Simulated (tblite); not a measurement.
A geometry optimisation, step by step.

Species: C5H6BBrO2.
Atom-mapped SMILES: `[CH2:1]=[CH:2][C:3]1=[C:4]([B:5]([OH:6])[OH:7])[C@H:8]1[Br:9]` (hydrogens: H10, H11 on C1; H12 on C2; H13 on O6; H14 on O7; H15 on C8)

Computed with GFN2-xTB (tblite), gas phase: L-BFGS steps from a force-field or distance-geometry start until the largest atomic force falls under 0.01 eV/Å. 9 of its 90 geometries are shown.

Step 0: E = -737.6983 eV, largest atomic force 4.990 eV/Å
```
atom  x, y, z in Å  |  force x, y, z in eV/Å
C1     -3.065   -0.005    0.155   -1.005  -0.147   0.235
C2     -1.904    0.389   -0.338    2.286  -1.010   0.958
C3     -0.646   -0.212    0.162    1.282   3.264  -3.550
C4      0.787   -0.291    0.124   -1.962   2.633  -2.782
B5      2.163    0.159   -0.425    0.965   0.278  -0.782
O6      2.217    1.188   -1.471    0.005   0.005   2.787
O7      3.397   -0.443    0.061   -1.695   1.974   0.584
C8      0.034   -1.095    0.992   -0.452  -4.311   2.225
Br9     0.099   -0.518    2.830   -0.028  -0.503   1.287
H10    -3.142   -0.766    0.927   -0.045   0.238  -0.221
H11    -3.989    0.445   -0.216    0.334  -0.309   0.274
H12    -1.860    1.146   -1.092    0.334   0.192  -0.246
H13     2.284    2.044   -0.961   -0.054  -1.253  -1.228
H14     3.671    0.123    0.826   -0.030  -1.034  -1.045
H15    -0.050   -2.157    0.692    0.064  -0.019   1.505
```

Step 11: E = -739.3802 eV, largest atomic force 1.073 eV/Å
```
atom  x, y, z in Å  |  force x, y, z in eV/Å
C1     -3.018    0.003    0.154   -0.001   0.002  -0.058
C2     -1.853    0.391   -0.375    0.057  -0.121   0.064
C3     -0.624   -0.216    0.032    0.198   0.182  -0.102
C4      0.698   -0.348   -0.087   -0.278  -0.042   0.420
B5      2.117    0.251   -0.431   -0.788  -0.333   0.423
O6      2.154    1.276   -1.333   -0.062  -0.057   0.378
O7      3.054   -0.362    0.323    0.012   0.556   0.146
C8     -0.004   -1.137    1.012    0.089  -0.226  -1.045
Br9     0.106   -0.691    2.893    0.111   0.334   0.245
H10    -3.060   -0.768    0.921   -0.040   0.266  -0.290
H11    -3.952    0.435   -0.184    0.148  -0.097   0.204
H12    -1.802    1.183   -1.132    0.064  -0.427   0.293
H13     2.421    2.175   -1.155    0.374  -0.320   0.008
H14     3.857    0.038    0.657    0.148   0.039  -0.480
H15    -0.098   -2.222    0.970   -0.032   0.245  -0.206
```

Step 22: E = -739.8723 eV, largest atomic force 0.674 eV/Å
```
atom  x, y, z in Å  |  force x, y, z in eV/Å
C1     -3.040    0.003    0.158    0.016  -0.018  -0.115
C2     -1.877    0.353   -0.400   -0.045  -0.078   0.049
C3     -0.662   -0.257   -0.004    0.028   0.021   0.125
C4      0.662   -0.352   -0.016   -0.134  -0.064  -0.216
B5      2.025    0.300   -0.278   -0.039   0.078   0.196
O6      2.013    1.362   -1.112   -0.321  -0.210  -0.100
O7      3.061   -0.146    0.461   -0.062  -0.285  -0.135
C8     -0.066   -1.204    0.959    0.065   0.051  -0.022
Br9     0.127   -0.656    2.819   -0.166  -0.029   0.401
H10    -3.093   -0.774    0.910    0.029   0.156  -0.110
H11    -3.968    0.466   -0.130    0.012   0.019   0.046
H12    -1.782    1.126   -1.157   -0.141  -0.114   0.090
H13     2.796    1.886   -1.168    0.580   0.323  -0.115
H14     3.943    0.176    0.310    0.161   0.244  -0.005
H15    -0.142   -2.277    0.914    0.016  -0.096  -0.089
```

Step 33: E = -739.9500 eV, largest atomic force 0.114 eV/Å
```
atom  x, y, z in Å  |  force x, y, z in eV/Å
C1     -3.067   -0.004    0.159    0.016   0.023  -0.011
C2     -1.895    0.330   -0.381    0.026  -0.022  -0.048
C3     -0.671   -0.247    0.034    0.005  -0.032  -0.010
C4      0.656   -0.308    0.016    0.061   0.040   0.071
B5      2.034    0.321   -0.273   -0.007   0.090   0.053
O6      2.075    1.408   -1.082   -0.069  -0.068  -0.061
O7      3.108   -0.191    0.371   -0.026   0.029  -0.041
C8     -0.059   -1.198    0.977    0.027  -0.002   0.008
Br9    -0.008   -0.732    2.889   -0.039  -0.037   0.040
H10    -3.138   -0.759    0.924    0.009   0.026   0.032
H11    -3.980    0.478   -0.138   -0.048  -0.020  -0.025
H12    -1.807    1.075   -1.160   -0.072   0.056  -0.004
H13     2.928    1.820   -1.225    0.015   0.005   0.006
H14     3.930    0.288    0.268    0.075  -0.076   0.011
H15    -0.112   -2.272    0.886    0.028  -0.012  -0.021
```

Step 44: E = -739.9730 eV, largest atomic force 0.050 eV/Å
```
atom  x, y, z in Å  |  force x, y, z in eV/Å
C1     -3.071   -0.010    0.159    0.001   0.018   0.022
C2     -1.898    0.322   -0.380   -0.015   0.015  -0.014
C3     -0.668   -0.225    0.061    0.033   0.026  -0.027
C4      0.660   -0.220    0.104   -0.003  -0.004   0.045
B5      2.042    0.381   -0.234   -0.011  -0.019   0.023
O6      2.086    1.412   -1.113    0.002  -0.017   0.017
O7      3.118   -0.160    0.381   -0.019  -0.026   0.002
C8     -0.054   -1.188    0.989    0.033   0.017   0.008
Br9    -0.154   -0.832    2.925    0.018  -0.020  -0.001
H10    -3.140   -0.722    0.964    0.004  -0.019  -0.009
H11    -3.989    0.446   -0.169   -0.009  -0.021   0.000
H12    -1.828    1.056   -1.171    0.004   0.014  -0.034
H13     2.946    1.795   -1.292   -0.017  -0.008  -0.016
H14     3.982    0.209    0.203   -0.005   0.024  -0.012
H15    -0.038   -2.257    0.839   -0.015   0.018  -0.006
```

Step 56: E = -739.9754 eV, largest atomic force 0.018 eV/Å
```
atom  x, y, z in Å  |  force x, y, z in eV/Å
C1     -3.066   -0.011    0.155    0.002   0.011   0.007
C2     -1.897    0.333   -0.386    0.006   0.004   0.014
C3     -0.666   -0.203    0.071    0.001   0.002   0.007
C4      0.661   -0.203    0.130    0.008   0.002  -0.016
B5      2.044    0.385   -0.218    0.007   0.002  -0.006
O6      2.083    1.407   -1.106   -0.012   0.003  -0.007
O7      3.123   -0.163    0.384    0.001  -0.003   0.004
C8     -0.061   -1.179    0.995    0.003   0.005  -0.006
Br9    -0.158   -0.861    2.936   -0.007  -0.001   0.000
H10    -3.122   -0.723    0.963    0.000  -0.002  -0.007
H11    -3.993    0.424   -0.173   -0.004  -0.011  -0.013
H12    -1.829    1.059   -1.185   -0.004  -0.006   0.013
H13     2.940    1.780   -1.316   -0.003  -0.014   0.009
H14     3.984    0.208    0.190    0.010   0.004  -0.001
H15    -0.049   -2.245    0.825   -0.007   0.004   0.002
```

Step 67: E = -739.9758 eV, largest atomic force 0.011 eV/Å
```
atom  x, y, z in Å  |  force x, y, z in eV/Å
C1     -3.065   -0.014    0.155   -0.002   0.002  -0.003
C2     -1.895    0.340   -0.379    0.001  -0.004   0.000
C3     -0.663   -0.192    0.078   -0.006  -0.006   0.002
C4      0.663   -0.202    0.133    0.004   0.006  -0.004
B5      2.046    0.382   -0.219    0.003   0.009   0.005
O6      2.082    1.404   -1.109   -0.004  -0.010  -0.001
O7      3.128   -0.162    0.382    0.003   0.000   0.001
C8     -0.063   -1.176    0.997    0.002   0.001   0.002
Br9    -0.162   -0.866    2.939    0.002  -0.001   0.002
H10    -3.121   -0.725    0.963    0.003  -0.003  -0.008
H11    -3.994    0.410   -0.185   -0.003   0.002   0.000
H12    -1.830    1.066   -1.178   -0.001   0.003   0.008
H13     2.940    1.773   -1.320    0.005   0.002  -0.003
H14     3.988    0.212    0.188   -0.004  -0.002  -0.003
H15    -0.059   -2.242    0.822   -0.003   0.000   0.003
```

Step 78: E = -739.9761 eV, largest atomic force 0.028 eV/Å
```
atom  x, y, z in Å  |  force x, y, z in eV/Å
C1     -3.068   -0.021    0.146    0.001  -0.003  -0.001
C2     -1.895    0.350   -0.368    0.000  -0.002   0.003
C3     -0.663   -0.185    0.087   -0.009  -0.006   0.000
C4      0.664   -0.197    0.141    0.001   0.011  -0.001
B5      2.047    0.383   -0.218   -0.001   0.002   0.003
O6      2.086    1.392   -1.122   -0.024  -0.012   0.008
O7      3.131   -0.153    0.388   -0.017  -0.015  -0.004
C8     -0.064   -1.172    1.003    0.001   0.003   0.003
Br9    -0.159   -0.868    2.947    0.000   0.004  -0.007
H10    -3.128   -0.752    0.936    0.009   0.001   0.000
H11    -3.997    0.404   -0.192    0.008   0.003  -0.007
H12    -1.827    1.093   -1.153    0.001   0.002   0.011
H13     2.944    1.760   -1.332    0.012   0.005  -0.011
H14     3.989    0.213    0.176    0.013   0.006   0.009
H15    -0.065   -2.237    0.827    0.006   0.000  -0.003
```

Step 89: E = -739.9766 eV, largest atomic force 0.006 eV/Å
```
atom  x, y, z in Å  |  force x, y, z in eV/Å
C1     -3.070   -0.032    0.134    0.000  -0.002  -0.003
C2     -1.894    0.364   -0.354    0.000   0.004   0.004
C3     -0.664   -0.176    0.099   -0.001  -0.003  -0.002
C4      0.663   -0.188    0.151    0.000   0.003   0.000
B5      2.047    0.383   -0.218    0.001   0.000   0.000
O6      2.084    1.381   -1.135   -0.002  -0.002   0.001
O7      3.129   -0.152    0.390    0.000   0.000   0.000
C8     -0.063   -1.166    1.011    0.003   0.000  -0.001
Br9    -0.157   -0.866    2.955    0.000   0.000   0.000
H10    -3.132   -0.788    0.899   -0.001   0.000   0.000
H11    -3.997    0.396   -0.204    0.000   0.001   0.002
H12    -1.821    1.132   -1.113   -0.002  -0.001  -0.002
H13     2.943    1.740   -1.360    0.002   0.001  -0.001
H14     3.989    0.210    0.179    0.002   0.001   0.002
H15    -0.060   -2.231    0.831   -0.002  -0.001   0.000
```

Problem. Summarise the path.

Solution. The energy falls by 52.54 kcal/mol from step 0 to step 89; nine tenths of that is first reached at step 18. It falls at every step. The largest force goes from 4.990 to 0.006 eV/Å. Among the bonds B5–O6 changes most, from 1.468 to 1.356 Å; the atoms move by 0.368 Å rms after alignment.

Problem. Follow the three bonds and two angles with the largest change from start to end.

Solution. 
```tsv
step	E above end (kcal/mol)	largest force (eV/Å)	B5–O6 (Å)	C3=C4 (Å)	B5–O7 (Å)	Br9–C8–H15 (°)	B5–O6–H13 (°)
0	52.54	4.990	1.468	1.436	1.456	123.2	103.8
4	24.45	0.851	1.358	1.342	1.358	117.2	114.2
8	18.68	0.736	1.372	1.324	1.357	101.8	119.2
12	12.07	0.946	1.361	1.334	1.345	107.2	129.1
15	9.05	0.637	1.360	1.327	1.344	107.0	130.5
19	3.82	0.318	1.354	1.326	1.350	112.0	120.2
23	2.11	0.409	1.353	1.327	1.349	108.1	116.7
27	0.96	0.210	1.355	1.330	1.351	107.9	116.6
31	0.74	0.149	1.355	1.328	1.352	108.7	116.4
35	0.52	0.204	1.355	1.329	1.352	108.4	118.1
39	0.19	0.167	1.355	1.328	1.350	108.6	117.2
43	0.09	0.056	1.356	1.329	1.352	108.5	116.8
46	0.07	0.049	1.355	1.329	1.351	108.3	117.3
50	0.04	0.029	1.355	1.328	1.352	108.3	117.3
54	0.03	0.031	1.355	1.328	1.352	108.4	117.6
58	0.03	0.028	1.355	1.328	1.352	108.3	117.4
62	0.02	0.014	1.355	1.328	1.352	108.3	117.3
66	0.02	0.011	1.355	1.328	1.352	108.4	117.3
70	0.02	0.012	1.355	1.328	1.352	108.3	117.3
74	0.02	0.016	1.355	1.328	1.352	108.3	117.5
77	0.01	0.040	1.356	1.328	1.352	108.2	117.3
81	0.01	0.025	1.355	1.328	1.352	108.3	117.2
85	0.00	0.016	1.356	1.328	1.352	108.3	117.3
89	0.00	0.006	1.356	1.328	1.352	108.3	117.3
```

What follows is the cost of the whole relaxation. On one thread, Arm Neoverse N1 (aarch64) (shared host), this took 1.1 s wall.
